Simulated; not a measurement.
C10H8CrO3S⁺, that is Cr(C6H5SMe)(CO)3 with one electron fewer. The state is a doublet with charge 1. Geometry PBE-D4/def2-SVP, that of the neutral singlet; atoms count from 1.

| atom | x (Å) | y (Å) | z (Å) |
| --- | --- | --- | --- |
| Cr1 | -1.018 | -0.229 | -0.110 |
| C2 | 1.210 | -0.161 | -0.405 |
| S3 | 2.282 | 1.015 | -1.175 |
| C4 | 2.343 | 2.372 | 0.030 |
| C5 | 0.639 | -1.153 | -1.264 |
| C6 | -0.198 | -2.166 | -0.719 |
| C7 | -0.465 | -2.224 | 0.677 |
| C8 | 0.062 | -1.203 | 1.514 |
| C9 | 0.912 | -0.185 | 0.992 |
| H10 | 2.933 | 3.169 | -0.461 |
| H11 | 2.858 | 2.079 | 0.966 |
| H12 | 1.327 | 2.758 | 0.240 |
| H13 | 0.813 | -1.100 | -2.348 |
| H14 | -0.660 | -2.899 | -1.395 |
| H15 | -1.133 | -2.993 | 1.086 |
| H16 | -0.192 | -1.188 | 2.583 |
| H17 | 1.298 | 0.592 | 1.663 |
| C18 | -2.181 | 0.359 | 1.170 |
| O19 | -2.920 | 0.728 | 1.998 |
| C20 | -2.468 | -0.642 | -1.145 |
| O21 | -3.391 | -0.917 | -1.806 |
| C22 | -1.033 | 1.453 | -0.824 |
| O23 | -1.015 | 2.535 | -1.267 |

Single mean-field runs in def2-TZVP are fitted with def2-universal-jkfit.

Problem. Estimate the Mulliken populations from the PBE0/def2-TZVP orbitals of the program.

Solution. 
```tsv
atom	charge (e)	spin (α − β)	d electrons
Cr1	0.03	1.04	4.96
C2	0.15	0.00	–
S3	0.08	0.05	–
C4	-0.42	0.00	–
C5	-0.12	-0.03	–
C6	-0.08	-0.02	–
C7	-0.06	0.03	–
C8	-0.07	-0.02	–
C9	-0.16	-0.03	–
H10	0.20	0.00	–
H11	0.18	0.00	–
H12	0.18	0.00	–
H13	0.20	0.00	–
H14	0.19	0.00	–
H15	0.20	0.00	–
H16	0.19	0.00	–
H17	0.19	0.00	–
C18	0.11	-0.07	–
O19	-0.06	0.07	–
C20	0.11	-0.07	–
O21	-0.05	0.06	–
C22	0.09	-0.04	–
O23	-0.08	0.01	–
```
Mulliken values depend strongly on the basis.

Problem. Where does the spin sit?

Solution. Summed by element: Cr 1.04, C -0.23, S 0.05, H 0.01, O 0.14, of 1 unpaired in all. Largest on single atoms: Cr1 1.04, O19 0.07, C18 -0.07.

Problem. And the Mayer bond orders between heavy atoms (over 0.3)?

Solution. Cr1–C5 0.37 (2.22 Å); Cr1–C6 0.38 (2.19 Å); Cr1–C7 0.32 (2.21 Å); Cr1–C8 0.38 (2.18 Å); Cr1–C9 0.36 (2.22 Å); Cr1–C18 1.01 (1.83 Å); Cr1–C20 1.01 (1.83 Å); Cr1–C22 1.07 (1.83 Å); C2–S3 1.26 (1.77 Å); C2–C5 1.15 (1.43 Å); C2–C9 1.11 (1.43 Å); S3–C4 1.04 (1.82 Å); C5–C6 1.22 (1.42 Å); C6–C7 1.21 (1.42 Å); C7–C8 1.22 (1.42 Å); C8–C9 1.22 (1.42 Å); C18–O19 2.30 (1.17 Å); C20–O21 2.30 (1.17 Å); C22–O23 2.27 (1.17 Å).
